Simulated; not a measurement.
The structure below was handed to an optimiser as a first guess. [Ru(O)4]+ (intended: bonds Ru1–O2, Ru1–O3, Ru1–O4, Ru1–O5), positions of Ru1 and O5 exchanged.

```xyz
5

Ru    -0.9026     1.1669     0.6286
O      1.1167     0.6432    -0.9544
O      0.7128    -0.8190     1.1801
O     -0.9269    -0.9912    -0.8544
O      0.0000     0.0000     0.0000
```
Charge +1, spin multiplicity 2.

Method: PBE-D3(BJ)/def2-TZVP with def2 ECPs, unrestricted.

After 26 energy evaluations the energy has fallen by 1188.4 kJ/mol and it rearranges. Against the start: Newly counted as bonds: Ru1–O2 (2.62 → 1.65 Å), Ru1–O3 (2.62 → 1.99 Å), Ru1–O4 (2.62 → 1.65 Å), O3–O5 (1.60 → 1.30 Å). The end point (C2): minimum.

Final geometry:
Bond lengths (Å): Ru1–O2 1.655, Ru1–O3 1.993, Ru1–O4 1.655, Ru1–O5 1.993, O3–O5 1.298; angles (°): O2–Ru1–O3 119.6, O2–Ru1–O4 123.9, O2–Ru1–O5 113.3, O3–Ru1–O4 113.3, O3–Ru1–O5 38.0, O4–Ru1–O5 119.6, Ru1–O3–O5 71.0, Ru1–O5–O3 71.0.

The intended structure (bonds Ru1–O2, Ru1–O3, Ru1–O4, Ru1–O5) lies 5.80 kJ/mol higher at this level. At the end point <S²> = 0.77. Spin–orbit coupling is left out, which matters for heavy atoms. The multiplicity was held at 2; other spin states were not compared, and one may lie lower. Bonds are judged by distance (1.2 times the sum of covalent radii, 1.32 for bridging hydrogen, 1.5 where pieces are held stiffly; atoms across a flat four-ring of two O, N, S or halogen bridges, and doubly bridged s-block atoms, are not joined).
